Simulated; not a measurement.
Input (RPA@PBE/cc-pVTZ):

Input:
```yaml
crystal:
  periodic: [false, false, false]
  atoms:
    - {symbol: C, position_ang: [2.66238299, -0.13886979, -0.76718783]}
    - {symbol: C, position_ang: [1.21319618, 0.17449840, -0.80184822]}
    - {symbol: C, position_ang: [0.46791695, -0.27951589, 0.48565997]}
    - {symbol: C, position_ang: [-0.99851463, 0.06191026, 0.47425850]}
    - {symbol: C, position_ang: [-1.50484313, 0.97520201, 1.29910243]}
    - {symbol: C, position_ang: [-1.85432949, -0.67560632, -0.51640076]}
    - {symbol: H, position_ang: [3.37803274, 0.57184219, -0.37698489]}
    - {symbol: H, position_ang: [3.01761325, -1.13622640, -0.99071617]}
    - {symbol: H, position_ang: [0.74638322, -0.31336378, -1.66230469]}
    - {symbol: H, position_ang: [1.05561110, 1.24997552, -0.91757774]}
    - {symbol: H, position_ang: [0.59382810, -1.36220915, 0.59057988]}
    - {symbol: H, position_ang: [0.94768242, 0.18365487, 1.34930175]}
    - {symbol: H, position_ang: [-2.55826557, 1.22730333, 1.29026623]}
    - {symbol: H, position_ang: [-0.88177105, 1.49910702, 2.01370529]}
    - {symbol: H, position_ang: [-2.90390804, -0.39919113, -0.42115180]}
    - {symbol: H, position_ang: [-1.76744962, -1.75690005, -0.37287954]}
    - {symbol: H, position_ang: [-1.54260971, -0.46970427, -1.54374299]}
basis:
  gaussian:
    orbitals: cc-pVTZ
hamiltonian:
  xc: pbe
magnetization: {spin_polarized: true, initial_magnetization: 1}
correlation: {method: rpa, electrons: outside_noble_gas}
```

Output:

```
Functional definition: PBE
integrals: 1.18 GiB planned
1880 factors; integrals over basis functions are off by at most 1.4e-3 eV
0.44 GiB of the device are held for the grids
1.90 GiB of device memory are held for the factors and their scratch space
mean field: 2.57 GiB planned
mean field evaluation 1: about -6373.5942 eV, gradient 6.2e1 eV
mean field evaluation 2: about -6373.5749 eV, gradient 6.2e1 eV
mean field evaluation 4: about -6391.0478 eV, gradient 1.7e1 eV
mean field evaluation 8: about -6392.5149 eV, gradient 1.5e-1 eV
mean field evaluation 16: about -6392.5132 eV, gradient 3.3e-4 eV
mean field -6392.51319042 eV, -234.9205267467 hartree, gradient 1.9e-6 eV, S^2 0.753645; 0 other end points of the search recorded, 0 dependent functions left out
6 core orbitals not correlated
reference -6355.83890636 eV, -233.5727716664 hartree; 18, 17 occupied and 310, 311 virtual orbitals, 1880 factors
Total energy: -6401.81083822 eV, -235.2622090012 hartree
```

It need not be the lowest isomer of its formula.
